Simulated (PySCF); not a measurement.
Isomers of C6H14SSi2, mass 174.035 u with the commonest isotopes. Computed with PBE0/pcSseg-1 in PySCF (dipole) on a GFN2-xTB geometry, gas phase. One conformer each, none proved a minimum here; rigid rotors.

Problem. Order these by rotational constant C, largest first.
A. `[CH3:1][C:2]#[C:3][CH2:4][SiH2:5][SiH2:6][S:7][CH2:8][CH3:9]` with C3–C4–Si5–Si6 -172°, C4–Si5–Si6–S7 -150°, Si5–Si6–S7–C8 -162°, Si6–S7–C8–C9 -69°
B. `[CH3:1][CH2:2][S:3][SiH2:4][CH2:5][CH2:6][C:7]#[C:8][SiH3:9]` with C1–C2–S3–Si4 72°, C2–S3–Si4–C5 165°, S3–Si4–C5–C6 54°, Si4–C5–C6–C7 180°
C. `[SiH3:1][CH2:2][C@@H:3]1[CH2:4][C@@:5]12[CH2:6][C@@H:7]2[S:8][SiH3:9]` with Si1–C2–C3–C4 157°, C6–C7–S8–Si9 -156°
D. `[CH2:1]=[C:2]([CH3:3])[C@@H:4]1[CH2:5][SiH2:6][C@H:7]1[S:8][SiH3:9]` with C1–C2–C4–C5 67°, Si6–C7–S8–Si9 -169°, C2–C4–C5–Si6 -141°, C4–C5–Si6–C7 14°, C5–Si6–C7–S8 -133°, C2–C4–C7–Si6 140°
E. `[CH3:1][C:2]#[C:3][SiH2:4][CH2:5][SiH2:6][S:7][CH2:8][CH3:9]` with C3–Si4–C5–Si6 -170°, Si4–C5–Si6–S7 -60°, C5–Si6–S7–C8 157°, Si6–S7–C8–C9 71°

Solution. D (555.6 MHz), C (524.7 MHz), E (277.6 MHz), A (256.2 MHz), B (241.8 MHz).

Problem. Order these by out-of-plane moment Σ m c² = (Ia + Ib − Ic)/2, largest first.
A. `[CH3:1][C:2]#[C:3][SiH2:4][CH2:5][SiH2:6][S:7][CH2:8][CH3:9]` with C3–Si4–C5–Si6 -170°, Si4–C5–Si6–S7 -60°, C5–Si6–S7–C8 157°, Si6–S7–C8–C9 71°
B. `[CH2:1]=[C:2]([CH3:3])[C@@H:4]1[CH2:5][SiH2:6][C@H:7]1[S:8][SiH3:9]` with C1–C2–C4–C5 67°, Si6–C7–S8–Si9 -169°, C2–C4–C5–Si6 -141°, C4–C5–Si6–C7 14°, C5–Si6–C7–S8 -133°, C2–C4–C7–Si6 140°
C. `[SiH3:1][CH2:2][C@@H:3]1[CH2:4][C@@:5]12[CH2:6][C@@H:7]2[S:8][SiH3:9]` with Si1–C2–C3–C4 157°, C6–C7–S8–Si9 -156°
D. `[CH3:1][C:2]#[C:3][CH2:4][SiH2:5][SiH2:6][S:7][CH2:8][CH3:9]` with C3–C4–Si5–Si6 -172°, C4–Si5–Si6–S7 -150°, Si5–Si6–S7–C8 -162°, Si6–S7–C8–C9 -69°
E. `[CH3:1][C:2]#[C:3][CH2:4][CH2:5][SiH2:6][S:7][CH2:8][SiH3:9]` with C3–C4–C5–Si6 63°, C4–C5–Si6–S7 175°, C5–Si6–S7–C8 -176°, Si6–S7–C8–Si9 179°
F. `[CH3:1][CH2:2][S:3][SiH2:4][CH2:5][CH2:6][C:7]#[C:8][SiH3:9]` with C1–C2–S3–Si4 72°, C2–S3–Si4–C5 165°, S3–Si4–C5–C6 54°, Si4–C5–C6–C7 180°

Solution. C (119.91 u·Å²), B (73.93 u·Å²), F (38.51 u·Å²), A (36.91 u·Å²), E (33.89 u·Å²), D (24.11 u·Å²).

Problem. Order these by rotational constant A, largest first.
A. `[CH3:1][C:2]#[C:3][SiH2:4][CH2:5][SiH2:6][S:7][CH2:8][CH3:9]` with C3–Si4–C5–Si6 -170°, Si4–C5–Si6–S7 -60°, C5–Si6–S7–C8 157°, Si6–S7–C8–C9 71°
B. `[CH3:1][C:2]#[C:3][CH2:4][SiH2:5][SiH2:6][S:7][CH2:8][CH3:9]` with C3–C4–Si5–Si6 -172°, C4–Si5–Si6–S7 -150°, Si5–Si6–S7–C8 -162°, Si6–S7–C8–C9 -69°
C. `[CH2:1]=[C:2]([CH3:3])[C@@H:4]1[CH2:5][SiH2:6][C@H:7]1[S:8][SiH3:9]` with C1–C2–C4–C5 67°, Si6–C7–S8–Si9 -169°, C2–C4–C5–Si6 -141°, C4–C5–Si6–C7 14°, C5–Si6–C7–S8 -133°, C2–C4–C7–Si6 140°
D. `[SiH3:1][CH2:2][C@@H:3]1[CH2:4][C@@:5]12[CH2:6][C@@H:7]2[S:8][SiH3:9]` with Si1–C2–C3–C4 157°, C6–C7–S8–Si9 -156°
E. `[CH3:1][C:2]#[C:3][CH2:4][CH2:5][SiH2:6][S:7][CH2:8][SiH3:9]` with C3–C4–C5–Si6 63°, C4–C5–Si6–S7 175°, C5–Si6–S7–C8 -176°, Si6–S7–C8–Si9 179°

Solution. B (4348 MHz), A (3756 MHz), E (2285 MHz), D (1298 MHz), C (1054 MHz).

| SMILES | point group | Ia (u·Å²) | Ib (u·Å²) | Ic (u·Å²) | κ | μa (D) | μb (D) | μc (D) |
| --- | --- | --- | --- | --- | --- | --- | --- | --- |
| CC#C[SiH2]C[SiH2]SCC | C1 | 134.56 | 1759.71 | 1820.46 | -0.99 | 0.82 | 1.24 | 0.62 |
| CC#CC[SiH2][SiH2]SCC | C1 | 116.24 | 1904.55 | 1972.59 | -1.00 | 0.01 | 1.19 | 0.69 |
| C=C(C)[C@@H]1C[SiH2][C@H]1S[SiH3] | C1 | 479.45 | 578.04 | 909.64 | 0.28 | 1.08 | 1.27 | 0.45 |
| CCS[SiH2]CCC#C[SiH3] | C1 | 134.47 | 2032.34 | 2089.79 | -1.00 | 1.88 | 1.29 | 0.08 |
| [SiH3]C[C@@H]1C[C@@]12C[C@@H]2S[SiH3] | C1 | 389.22 | 813.77 | 963.17 | -0.75 | 1.38 | 0.31 | 0.76 |
| CC#CCC[SiH2]SC[SiH3] | C1 | 221.16 | 1656.40 | 1809.79 | -0.97 | 1.27 | 0.91 | 0.82 |

Cost: 6 timed runs behind this (PBE0/pcSseg-1 NMR shielding; inputs of 23 atoms) took 69 s to 2.7 min of wall time each (median 99 s), on one thread of various Arm Neoverse and Intel Xeon processors. The hosts were shared with other jobs, which can slow a run.
